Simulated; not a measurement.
Lv, configuration [Rn] 5f14 6d9.5 7s2 7p4 7d0.5 (fractional occupations, a model configuration).

Calculated with a radial shooting solver on a logarithmic mesh with Libxc functionals: scalar-relativistic Kohn-Sham, MS2 meta-GGA, spin-polarised, spherical densities, finite nucleus; open shells are filled with parallel spins first (spin-orbit coupling, left out, can overturn this in heavy ions); meta-GGA in the generalised Kohn-Sham scheme; Fermi nuclear charge, rms radius 6.12 fm (estimated from 0.836 A^(1/3) + 0.57 fm).

Energy parts (hartree):
| part | energy |
|---|---|
| total | -51644.4376 |
| kinetic | 70724.8736 |
| electron-nucleus | -139728.6428 |
| Hartree | 18086.3905 |
| exchange-correlation | -727.0589 |

Orbitals (lengths in bohr, moments of r in powers of bohr; <r^-3> diverges for s and p1/2):
orbital  occ.  eigenvalue (hartree)      <r^2>      <r^4>  <r^-3>
1s up       1             -7794.729  0.0001233  4.915e-08       -
1s down     1             -7794.728  0.0001233  4.915e-08       -
2s up       1             -1617.354   0.001782  5.813e-06       -
2s down     1             -1617.353   0.001782  5.813e-06       -
2p up       3             -1181.018   0.001943  7.697e-06  138400
2p down     3             -1181.017   0.001943  7.697e-06  138400
3s up       1             -437.9014    0.01170  0.0002092       -
3s down     1             -437.9004    0.01170  0.0002092       -
3p up       3             -322.0623    0.01455  0.0003325   36990
3p down     3             -322.0613    0.01455  0.0003325   36990
3d up       5             -257.0225    0.01255  0.0002728    3060
3d down     5             -257.0211    0.01255  0.0002728    3060
4s up       1             -127.9327    0.05222   0.003883       -
4s down     1             -127.9307    0.05222   0.003883       -
4p up       3             -90.52312    0.06789   0.006646   10910
4p down     3             -90.52163    0.06789   0.006645   10910
4d up       5             -65.77548    0.07348   0.008132   856.1
4d down     5             -65.77377    0.07348   0.008132   856.1
4f up       7             -43.54622    0.06584   0.007229   200.8
4f down     7             -43.54451    0.06584   0.007229   200.8
5s up       1             -34.72724     0.1991    0.05476       -
5s down     1             -34.72406     0.1991    0.05477       -
5p up       3             -22.21479     0.2721     0.1035    3186
5p down     3             -22.21265     0.2721     0.1035    3186
5d up       5             -13.07200     0.3455     0.1730   224.6
5d down     5             -13.06958     0.3454     0.1729   224.6
6s up       1              -7.17903     0.7887     0.8614       -
6s down     1              -7.16957     0.7881     0.8601       -
5f up       7              -4.80480     0.4728     0.3595   40.56
5f down     7              -4.80038     0.4723     0.3586   40.59
6p up       3              -3.64266      1.228      2.141   701.1
6p down     3              -3.62890      1.226      2.131   702.3
6d up       5              -1.13128      2.213      7.696   33.70
6d down   4.5              -1.11046      2.186      7.457   34.04
7s up       1              -0.92842      4.224      26.22       -
7s down     1              -0.89145      4.140      25.16       -
7p up       3              -0.30329      9.162      131.6   74.60
7p down     1              -0.25351      9.447      143.9   74.47
7d up     0.5              -0.01586      159.0      45530  0.2252

The highest occupied level is 7d up at -0.432 eV. The electron density at the nucleus is 5.912e+07 e/bohr^3 (large components only). The spin density at the nucleus is -144.7 e/bohr^3 (1s -2.8, 2s -1.5, 3s 5.5, 4s 7.1, 5s 5.4, 6s -38.0, 7s -120.3). The density falls to 0.001 e/bohr^3 at r = 4.76 bohr.

Timing: the run behind this took 0.26 s (wall time) on one thread (processor not recorded).
